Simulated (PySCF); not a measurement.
Consider `CN(C)c1ccccc1` (C8H11N). Atom numbers as in the mapped SMILES `[CH3:1][N:2]([CH3:3])[c:4]1[cH:5][cH:6][cH:7][cH:8][cH:9]1`. These are map numbers, not IUPAC locants.

Energies: ωB97X-D3(BJ)/def2-TZVP (PySCF, density fitting, integration grid level 2) on PBE0-D3(BJ)/def2-SVP structures. Zero-point and thermal terms (298.15 K, 1 bar) come from unscaled GFN2-xTB harmonic frequencies, with soft modes damped to free rotors in the entropy. These were taken at the GFN2-xTB minima.

(1) Rank these of its sites by proton affinity, highest first.
A. N2 (aryl amine nitrogen)
B. C6 (aromatic carbon)
C. C5 (aromatic carbon)
D. C7 (aromatic carbon)

(2) For C6 (aromatic carbon), what are ΔE (electronic) and ΔG(298 K) of removing the proton again?

(3) Of those listed, which site of protonation is favoured in acetonitrile (IEF-PCM), and by how much?

Results:

(1) A (957 kJ/mol), D (929 kJ/mol), C (918 kJ/mol), B (806 kJ/mol).

(2) ΔE = 823 and ΔG = 776 kJ/mol, beside ΔH = 806 kJ/mol. The protonated species is `CN(C)C1=CC=CC[CH+]1`.

(3) N2 (aryl amine nitrogen), by 56 kJ/mol over C7 (aromatic carbon); the gas phase favours the same one.

Cost: the PySCF run behind this (20 atoms in its input) took 15 min on one thread of Intel Xeon Platinum 8488C, with a peak memory of 1.8 GiB. The host was shared with other jobs.
